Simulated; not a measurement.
Reactions of C2H8SSn, SMILES `CS[CH2][SnH3]`.

Program: an electronic-structure code. Geometries: PBE0-D4/def2-TZVP. ΔE: electronic, gas phase. CBS: MP2 limit from def2 TZ/QZ plus the TZ coupled-cluster correction, frozen cores. This one scheme is used for every species, atoms too. Functionals use def2-TZVPP. Open shells (•) are unrestricted, without spin–orbit coupling. Spin–orbit coupling would lower the free atoms: a little for C, S; strongly for Sn. Elements past krypton have def2 core potentials. Bonds to Se, Sn are less sure, by a few kJ/mol each and by 10 to 20 or more in all where they break to atoms, as the def2 sets lack core-valence functions. Scalar relativity is left out up to krypton. One conformer a species, not always the lowest.

```json
{"reaction": "`CS[CH2][SnH3]` + `FC[SiH2]F` → `F[SiH2][CH](F)[SnH3]` + `CSC`", "CCSD(T)/CBS(def2) (kcal/mol)": "1.7"}
{"reaction": "`CS[CH2][SnH3]` + `C[SiH2]N` → `C[SiH2][NH][SnH3]` + `CSC`", "CCSD(T)/CBS(def2) (kcal/mol)": "?"}
{"reaction": "`CS[CH2][SnH3]` + HCl → `Cl[CH2][SnH3]` + CH₃SH", "CCSD(T)/CBS(def2) (kcal/mol)": "7.8"}
{"reaction": "`CS[CH2][SnH3]` + H₂Se → `[SeH][SnH3]` + `CSC`", "CCSD(T)/CBS(def2) (kcal/mol)": "-22.8"}
{"reaction": "`CS[CH2][SnH3]` + CH₃NH₂ → `C[NH][SnH3]` + `CSC`", "CCSD(T)/CBS(def2) (kcal/mol)": "-1.2"}
{"reaction": "`CS[CH2][SnH3]` + NH₃ → `N[CH2][SnH3]` + CH₃SH", "CCSD(T)/CBS(def2) (kcal/mol)": "?"}
{"reaction": "`CS[CH2][SnH3]` + H₂ → `CSC` + `[SnH4]`", "CCSD(T)/CBS(def2) (kcal/mol)": "-7.6"}
{"reaction": "`CS[CH2][SnH3]` → 2 C• + 8 H• + S• + Sn•", "CCSD(T)/CBS(def2) (kcal/mol)": "914.9"}
{"reaction": "`CS[CH2][SnH3]` + H₂S → `[SH][SnH3]` + `CSC`", "CCSD(T)/CBS(def2) (kcal/mol)": "-18.0"}
{"reaction": "`CS[CH2][SnH3]` → `C[S][SnH2][CH3]`", "CCSD(T)/CBS(def2) (kcal/mol)": "?"}
```

Fill in the missing values. (Best estimate.)

The program gave: `CS[CH2][SnH3]` + `C[SiH2]N` → `C[SiH2][NH][SnH3]` + `CSC`: -5.9 kcal/mol; `CS[CH2][SnH3]` + NH₃ → `N[CH2][SnH3]` + CH₃SH: +12.9 kcal/mol; `CS[CH2][SnH3]` → `C[S][SnH2][CH3]`: -26.6 kcal/mol.

Largest T1 diagnostic: 0.013, for `[SnH4]`.

Wall times of runs on species here (2 to 13 atoms): PBE0-D4/def2-TZVPP single point (20 runs), 0.05 to 5.5 s each on 2 to 4 threads; PBE0-D4/def2-TZVP relaxation (20 runs), 0.15 to 71 s each on 2 to 4 threads, plus one NVIDIA H100 GPU for one of the runs; CCSD(T)/def2-TZVPP single point (20 runs), 0.1 s to 5.8 min each on 2 to 4 threads, plus one NVIDIA H100 GPU for one of the runs; PBE0-D4/def2-TZVP vibrational analysis (17 runs), 0.15 s to 2.2 min each on 2 to 4 threads. They ran on various AMD EPYC, Arm Neoverse and Intel Xeon processors (where recorded). Some hosts and some GPUs were shared, and the program was a development build.
